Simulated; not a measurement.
Values are calculated unless marked as measured or tabulated.
Br IV, 32 electrons, occupied as [Ar] 3d9 4s2 4p2 4d1 (not the ground configuration). Level of theory: non-relativistic Kohn-Sham, TPSS, spin-polarised, spherical densities, point nucleus; open shells are filled with parallel spins first; meta-GGA in the generalised Kohn-Sham scheme (a radial shooting solver on a logarithmic mesh with Libxc functionals).

Unscreened Slater integrals over Kohn-Sham orbitals (cm^-1). They are taken over the spin-up orbitals.

integral    value
F0(4d,4d)   89192
F2(4d,4d)   46328
F4(4d,4d)   30719
F0(4d,4p)  100310
F2(4d,4p)   49752
G1(4d,4p)   60836
G3(4d,4p)   37473
F0(4d,4s)  103540
G2(4d,4s)   42847
F0(4d,3d)  119060
F2(4d,3d)   20542
F4(4d,3d)  8786.8
G0(4d,3d)  7326.2
G2(4d,3d)  7805.1
G4(4d,3d)  5758.3
F0(4p,4p)  118050
F2(4p,4p)   63081
F0(4p,4s)  123820
G1(4p,4s)   84658
F0(4p,3d)  151810
F2(4p,3d)   34128
G1(4p,3d)   11443
G3(4p,3d)   10757
F0(4s,4s)  130740
F0(4s,3d)  165730
G2(4s,3d)   14081
F0(3d,3d)  354050
F2(3d,3d)  171090
F4(3d,3d)  107980

Derived for the open shells (J is the average intra-shell exchange parameter used in DFT+U). 3d: Racah B = F2/49 - 5 F4/441 = 2267 cm^-1, C = 35 F4/441 = 8570 cm^-1, C/B = 3.78, F4/F2 = 0.631, J = (F2 + F4)/14 = 19930 cm^-1. 4p: J = F2/5 = 12620 cm^-1; in LS coupling 1D lies 6 F2/25 = 15140 cm^-1 above 3P. 4d: Racah B = F2/49 - 5 F4/441 = 597.2 cm^-1, C = 35 F4/441 = 2438 cm^-1, C/B = 4.08, F4/F2 = 0.663, J = (F2 + F4)/14 = 5503 cm^-1.

Run time: the run behind this took 0.16 s of wall time on one thread (processor not recorded).
